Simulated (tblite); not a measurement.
C4H11NOSi3.
SMILES with atom numbers: `[CH3:1][C@@:2]([C:3]#[N:4])([CH:5]=[O:6])[SiH:7]([SiH3:8])[SiH3:9]` (hydrogens: H10, H11, H12 on C1; H13 on C5; H14 on Si7; H15, H16, H17 on Si8; H18, H19, H20 on Si9)

The geometry is computed with GFN2-xTB (gas phase).

Problem. What internal coordinates does the optimisation give?

Solution. 
```tsv
bond	length (Å)
C1–C2	1.522
C2–C3	1.425
C3≡N4	1.146
C2–C5	1.468
C5=O6	1.211
C2–Si7	2.002
Si7–Si8	2.328
Si7–Si9	2.338
C1–H10, C1–H11, C1–H12	1.089
C5–H13	1.106
Si7–H14	1.486
Si8–H15, Si8–H16, Si8–H17	1.465
Si9–H18, Si9–H19	1.458
Si9–H20	1.477
```

Bonds in one row agree within 0.01 Å and their mean is given. A selection of angles:
```tsv
angle	degrees
C1–C2–C3	111.6
C1–C2–C5	114.3
C1–C2–Si7	114.0
C3–C2–C5	111.6
C3–C2–Si7	103.4
C5–C2–Si7	101.1
C2–C3–N4	178.3
C2–C5–O6	124.9
C2–Si7–Si8	104.3
C2–Si7–Si9	103.3
Si8–Si7–Si9	126.2
```

Torsions: C1–C2–C5–O6 178° (antiperiplanar); C1–C2–Si7–Si8 53° (synclinal).

Si9 (SiH3 silicon) is distorted tetrahedral (angles from 103.9° to 114.7°). Si7 (SiH silicon) has angles from 97.8° to 126.2°. Si8 (SiH3 silicon) is distorted tetrahedral (angles from 106.4° to 114.4°). Of the pairs four or more bonds apart, O6···Si9 is among the closest relative to their van der Waals radii: 2.69 Å, 74 % of the sum of Bondi's values. The 3 C–C bonds span 1.425 Å (C2–C3, drawn single) to 1.522 Å (C1–C2, drawn single), a spread of 0.097 Å.

Point group: C1 (no symmetry element, even within 0.4 Å). Its GFN2-xTB frequencies are all real (lowest 45 cm⁻¹). One conformer, not necessarily the lowest. 3 starts were optimised and ended at 0.00, 0.46 and 0.47 kcal/mol (GFN2-xTB); the lowest of these is shown.

Wall-clock times with 20 atoms in the input: GFN2-xTB harmonic vibrations run, 1.6 s; GFN2-xTB geometry optimisation, 6.2 s. They ran on one thread of Intel Xeon at 2.7 GHz. Each time covers all that its run computed. The hosts were shared with other jobs.
